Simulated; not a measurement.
These are the eigenvalues of the occupied orbitals of an atom or ion with whole-number occupations (Ry). All-electron calculation, scalar-relativistic Kohn-Sham, PBE, spin-polarised, spherical densities, finite nucleus; Fermi nuclear charge, rms radius of each element as measured or else 0.836 A^(1/3) + 0.57 fm. Program: a radial shooting solver on a logarithmic mesh with Libxc functionals.

1s up: -12237.24
1s down: -12231.64
2s up: -3061.220
2s down: -3050.368
2p up: -2605.448

Which element is it, and in what charge state? The configuration may be excited. Open shells, if any, are filled with parallel spins first.

Answer. Z = 103, lawrencium, charge +96: Lr96+ in [He] 2s2 2p3. The list shows which subshells hold electrons but not how many an open one holds; the 1s level, -6118.6 hartree, gives Z - s = 110.6 by -(Z - s)^2/2, which with screening and relativity narrows Z to a few neighbours, and the depths of the outer levels then fix element, charge and occupations together.

Cost: the calculation behind this needed 0.08 s (wall time) on one thread (processor not recorded).
